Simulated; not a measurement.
Reactions of C4H8Si, SMILES `CC#C[SiH2]C`.

Gas-phase electronic energies from the program, PBE0-D4/def2-TZVP geometries. CBS: MP2 limit from def2 TZ/QZ plus the TZ coupled-cluster correction, frozen cores. This one scheme is used for every species. Functionals use def2-TZVPP. B3LYP here is the variant with VWN-RPA as its local correlation; programs differ in this. Elements past krypton have def2 core potentials. For Br, Ga, Se, Te outer-core shells are correlated without core-valence functions, which leaves a few kJ/mol of doubt a bond. Scalar relativity is left out up to krypton. Each species was taken in one conformer, which may not be the lowest.

```
                                                         reaction  B3LYP-D4 (kJ/mol)  r2SCAN-D4 (kJ/mol)
                       `CC#C[SiH2]C` + HBr → `C[SiH2]Br` + `C#CC`                -53                 -54
     `CC#C[SiH2]C` + `[SiH3][TeH]` → `C[SiH2][Te][SiH3]` + `C#CC`                -23                 -23
                  `CC#C[SiH2]C` + `BNC` → `BN(C)[SiH2]C` + `C#CC`                  6                  10
       `CC#C[SiH2]C` + `FB(F)[SeH]` → `C[Se]B(F)F` + `CC#C[SiH3]`                 44                  48
                `CC#C[SiH2]C` + `N=CF` → `C[SiH2]/N=C/F` + `C#CC`                -13                 -10
              `CC#C[SiH2]C` + `NC(O)O` → `COC(N)O` + `CC#C[SiH3]`                 85                  91
                  `CC#C[SiH2]C` + `FCF` → `CC#CC(F)F` + `C[SiH3]`                 68                  68
                        `CC#C[SiH2]C` + H₂O → `CC#CO` + `C[SiH3]`                138                 141
`CC#C[SiH2]C` + `S[SiH2][GaH2]` → `C[SiH2]S[SiH2][GaH2]` + `C#CC`                -27                 -27
```

(1) Give the CCSD(T)/CBS values in the same order. (Best estimate.)

Largest T1 diagnostic: 0.013, for `N=CF`.

## Answers

(1) Computed: -58, -29, 2, 46, -11, 92, 73, 155, -32 kJ/mol.

Wall times of runs on species here (2 to 15 atoms): PBE0-D4/def2-TZVPP single point (22 runs), 0.2 to 6.5 s each on 2 to 4 threads, plus one NVIDIA H100 GPU for one of the runs; PBE0-D4/def2-TZVP vibrational analysis (20 runs), 0.8 s to 3.4 min each on 2 to 4 threads, plus one NVIDIA H100 GPU for one of the runs. They ran on various AMD EPYC, Arm Neoverse and Intel Xeon processors (where recorded). Some hosts and some GPUs were shared, and the program was a development build.
